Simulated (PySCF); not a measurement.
Species: C5H9NO.
Numbering: `[CH3:1][N:2]([CH3:3])/[CH:4]=[CH:5]/[CH:6]=[O:7]` (hydrogens: H8, H9, H10 on C1; H11, H12, H13 on C3; H14 on C4; H15 on C5; H16 on C6)

The geometry is computed with GFN2-xTB (gas phase).

**Question.** What internal coordinates does the optimisation give?

**Answer.** 
```csv
bond,length (pm)
"C1–N2, N2–C3",144.0
N2–C4,133.9
C4=C5,135.7
C5–C6,143.5
C6=O7,121.7
C1–H8 and 5 like bonds,109.1
C4–H14,108.4
C5–H15,107.7
C6–H16,111.0
```

Bonds in one row agree within 1 pm and their mean is given. A selection of angles:
```csv
angle,degrees
N2–C1–H8,111.6
N2–C1–H9,110.0
H8–C1–H9,108.7
C1–N2–C3,116.1
C1–N2–C4,121.8
H11–C3–H13,108.3
N2–C4–C5,128.6
N2–C4–H14,115.4
C5–C4–H14,116.0
C4–C5–C6,119.1
C4–C5–H15,123.2
C6–C5–H15,117.7
C5–C6–O7,126.1
C5–C6–H16,113.9
O7–C6–H16,120.0
```

Torsions: C1–N2–C4–C5 -2° (synperiplanar); N2–C4–C5–C6 -178° (antiperiplanar); C4–C5–C6–O7 0° (synperiplanar). The mirror-image conformer, all signs reversed, is as good.

Of the pairs four or more bonds apart, O7···H14 is among the closest relative to their van der Waals radii: 2.45 Å, 90 % of the sum of Bondi's values. The C–C distances run from 1.357 Å (C4=C5, drawn double) to 1.435 Å (C5–C6, drawn single), a spread of 0.078 Å. N2 (enamine nitrogen) is almost planar (angles 121.8°, 121.3° and 116.1°, sum 359.2°, 0.07 Å off the plane of its three neighbours). The C–N distances run from 1.339 Å (N2–C4, drawn single) to 1.441 Å (C1–N2, drawn single), a spread of 0.102 Å.

No GFN2-xTB frequencies stand behind this structure, so it isn't proved a minimum. One conformer, not necessarily the lowest.

Run time: the TDDFT PBE0/def2-SVPD run behind this (16 atoms in its input) took 34 s of wall time on one thread (processor not recorded).
